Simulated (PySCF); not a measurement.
Cl3GaH3N, charge +1, multiplicity 2. Atoms are numbered in the order given.

```xyz
8

Ga     0.2630    -0.1065     0.0000
Cl     2.1678     0.7587     0.0000
Cl    -1.4405     0.3738     1.3715
Cl    -1.4405     0.3738    -1.3715
N      0.3899    -2.1162     0.0000
H     -0.0622    -2.5312    -0.8231
H     -0.0622    -2.5312     0.8231
H      1.3679    -2.4289     0.0000
```
Charge +1, spin multiplicity 2.

Geometry optimised at PBE0-D3(BJ)/def2-SVP. The spin state was assumed, not searched. The isomer is the one that the SMILES or the coordinates give; other isomers of the formula were not compared.

All values below come from PySCF with TDA-LC-ωPBE/def2-SVPD.

Vertical excitations. Isolated molecule, no solvent.

Computed excitation energies, oscillator strengths and character:
```json
[
 {"state": "root 1", "energy (eV)": "1.35", "λ (nm)": "915", "f": "0.000", "main pairs": "β HOMO−2→LUMO 95 %"},
 {"state": "root 2", "energy (eV)": "2.19", "λ (nm)": "567", "f": "0.000", "main pairs": "β HOMO−4→LUMO 75 %, β HOMO−6→LUMO 14 %"},
 {"state": "root 3", "energy (eV)": "2.31", "λ (nm)": "537", "f": "0.000", "main pairs": "β HOMO−5→LUMO 69 %, β HOMO→LUMO 28 %"},
 {"state": "root 4", "energy (eV)": "2.70", "λ (nm)": "460", "f": "0.098", "main pairs": "β HOMO−3→LUMO 79 %"},
 {"state": "root 5", "energy (eV)": "3.95", "λ (nm)": "314", "f": "0.059", "main pairs": "β HOMO−1→LUMO 69 %, β HOMO−6→LUMO 11 %"},
 {"state": "root 6", "energy (eV)": "4.37", "λ (nm)": "284", "f": "0.000", "main pairs": "β HOMO→LUMO 68 %, β HOMO−5→LUMO 30 %"},
 {"state": "root 7", "energy (eV)": "4.64", "λ (nm)": "267", "f": "0.068", "main pairs": "β HOMO−6→LUMO 34 %, β HOMO−7→LUMO 28 %, β HOMO−1→LUMO 24 %, β HOMO−4→LUMO 7 %"},
 {"state": "root 8", "energy (eV)": "5.95", "λ (nm)": "208", "f": "0.002", "main pairs": "β HOMO−7→LUMO 50 %, β HOMO−6→LUMO 34 %, β HOMO−4→LUMO 13 %"},
 {"state": "root 9", "energy (eV)": "6.51", "λ (nm)": "191", "f": "0.000", "main pairs": "α HOMO→LUMO 44 %, β HOMO→LUMO+1 37 %"},
 {"state": "root 10", "energy (eV)": "6.54", "λ (nm)": "190", "f": "0.000", "main pairs": "α HOMO−1→LUMO 46 %, β HOMO−1→LUMO+1 36 %"}
]
```
Unrestricted roots are not spin-pure.
